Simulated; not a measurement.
No+, configuration [Rn] 5f14 7s(up 1, down 0) (the NIST ground configuration). Method: non-relativistic Kohn-Sham, r2SCAN, spin-polarised, spherical densities, point nucleus; meta-GGA in the generalised Kohn-Sham scheme; relativity is left out, which matters for an element this heavy; computed with a radial shooting solver on a logarithmic mesh with Libxc functionals.

Local quantities along the radius. ELF = 1/(1 + alpha^2) is the electron localisation function; alpha = (tau - tau_W)/tau_unif compares the Pauli kinetic energy density with that of the uniform gas (summed over spins); s = |grad rho|/(2 (3 pi^2)^(1/3) rho^(4/3)) is the reduced gradient.

r (bohr),ELF,alpha,s
0.001105,0.999,0.02786,0.3878
0.001296,0.999,0.02937,0.3928
0.001521,0.999,0.03124,0.3987
0.001799,0.999,0.03372,0.4061
0.002112,0.999,0.03676,0.4146
0.002478,0.998,0.04067,0.4246
0.002908,0.998,0.04580,0.4366
0.003413,0.997,0.05265,0.4510
0.004037,0.996,0.06257,0.4690
0.004737,0.994,0.07591,0.4896
0.005559,0.991,0.09514,0.5141
0.006524,0.985,0.1237,0.5428
0.007717,0.972,0.1704,0.5775
0.009056,0.945,0.2413,0.6136
0.01063,0.888,0.3555,0.6487
0.01247,0.776,0.5374,0.6737
0.01464,0.605,0.8074,0.6714
0.01731,0.430,1.152,0.6151
0.02032,0.343,1.384,0.5029
0.02384,0.355,1.348,0.3714
0.02798,0.456,1.093,0.2827
0.03283,0.593,0.8282,0.2646
0.03884,0.689,0.6722,0.3026
0.04558,0.695,0.6617,0.3622
0.05349,0.612,0.7960,0.4120
0.06277,0.472,1.058,0.4095
0.07366,0.390,1.250,0.3287
0.08714,0.449,1.107,0.2331
0.1023,0.588,0.8376,0.2278
0.12,0.663,0.7129,0.2982
0.1408,0.596,0.8240,0.3832
0.1653,0.416,1.186,0.3867
0.1955,0.359,1.336,0.2442
0.2294,0.525,0.9512,0.1722
0.2692,0.692,0.6674,0.2539
0.3159,0.701,0.6532,0.4130
0.3707,0.497,1.006,0.5673
0.4386,0.245,1.757,0.4671
0.5146,0.367,1.313,0.1922
0.6039,0.646,0.7403,0.2086
0.7087,0.697,0.6599,0.3486
0.8317,0.590,0.8341,0.4840
0.9839,0.428,1.157,0.5585
1.155,0.377,1.286,0.5481
1.355,0.453,1.100,0.5574
1.59,0.550,0.9052,0.6687
1.881,0.557,0.8911,0.9049
2.207,0.422,1.171,1.246
2.59,0.189,2.071,1.632
3.04,0.094,3.103,1.690
3.567,0.246,1.753,1.335
4.22,0.786,0.5221,1.381
4.952,0.967,0.1858,1.942
5.811,0.996,0.06055,3.044
6.819,0.999,0.02254,5.122
8.002,1.000,0.009540,9.369
9.466,1.000,0.004501,19.74
11.11,1.000,0.002578,45.54

On this mesh the ELF has minima near r = 0.020, 0.074, 0.20, 0.44, 1.2, 3.0 bohr, which separate the shells, and maxima near 0.046 (0.70), 0.12 (0.66), 0.32 (0.70), 0.71 (0.70), 1.9 (0.56).

Time and hardware: the calculation behind this took 0.25 s of wall time on one thread (processor not recorded).
